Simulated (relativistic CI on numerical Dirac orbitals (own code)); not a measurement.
## Inner-shell lines of Ce38+

Calculated at this level of theory: Dirac-Coulomb-Breit CI, separate exchange-only KLI orbitals for each configuration, model QED (radiative potential, 1s self-energy scaled to tabulated hydrogen-like ionisation energies), valence Slater integrals scaled by 0.9 (own radial code, finite nucleus).

Configuration list (outside the closed core 2s2 2p6 3s2 3p6): 1s2.3d2, 1s.3d2.4p. Levels of other configurations are missing.

The table holds the strongest lines. The upper levels have an inner-shell vacancy. Auger decay, open to those above the ionisation limit, is not computed, and radiative decays to configurations outside the model are missing too. Absolute energies can be off by a few tenths of a per cent, and at this charge the scaling can make term splittings too narrow, so close lines can change order. LS names give the leading component, which can be well under half, for lower levels too. Brackets number the levels in order of energy.

```csv
E (eV),Upper,Lower,A (s⁻¹),gA (s⁻¹)
40966.6,1s.3d2.4p 3G°_3 [10],1s2.3d2 3F_2 [1],2.67e+14,1.87e+15
40969.5,1s.3d2.4p 3G°_5 [22],1s2.3d2 1G_4 [5],2.44e+14,2.68e+15
40969.6,1s.3d2.4p 5G°_4 [16],1s2.3d2 3F_3 [3],2.53e+14,2.28e+15
40971.3,1s.3d2.4p 3F°_4 [25],1s2.3d2 1G_4 [5],2.10e+14,1.89e+15
40972.5,1s.3d2.4p 3G°_5 [41],1s2.3d2 3F_4 [7],2.40e+14,2.64e+15
41010.5,1s.3d2.4p 3F°_2 [38],1s2.3d2 3F_2 [1],5.10e+14,2.55e+15
41011.1,1s.3d2.4p 3D°_3 [65],1s2.3d2 3P_2 [4],2.69e+14,1.88e+15
41011.6,1s.3d2.4p 3G°_3 [39],1s2.3d2 3F_2 [1],5.41e+14,3.78e+15
41012.0,1s.3d2.4p 3D°_2 [74],1s2.3d2 3P_1 [6],4.18e+14,2.09e+15
41012.1,1s.3d2.4p 3G°_4 [54],1s2.3d2 3F_3 [3],5.24e+14,4.72e+15
41012.2,1s.3d2.4p 3F°_3 [56],1s2.3d2 3F_3 [3],5.30e+14,3.71e+15
41012.4,1s.3d2.4p 1G°_4 [71],1s2.3d2 1G_4 [5],4.54e+14,4.09e+15
41012.7,1s.3d2.4p 3D°_2 [57],1s2.3d2 3F_3 [3],5.52e+14,2.76e+15
41012.7,1s.3d2.4p 3G°_5 [72],1s2.3d2 1G_4 [5],5.69e+14,6.26e+15
41013.5,1s.3d2.4p 3F°_4 [86],1s2.3d2 3F_4 [7],4.70e+14,4.23e+15
41014.1,1s.3d2.4p 3G°_5 [87],1s2.3d2 3F_4 [7],5.57e+14,6.13e+15
41014.6,1s.3d2.4p 3D°_3 [95],1s2.3d2 3P_2 [8],3.17e+14,2.22e+15
41014.9,1s.3d2.4p 3D°_3 [89],1s2.3d2 3F_4 [7],4.13e+14,2.89e+15
41015.3,1s.3d2.4p 3D°_3 [78],1s2.3d2 1G_4 [5],4.51e+14,3.15e+15
41016.0,1s.3d2.4p 1D°_2 [97],1s2.3d2 3P_2 [8],5.34e+14,2.67e+15
```

Cost: the calculation behind this took 0.22 s of wall time on one thread (processor not recorded).
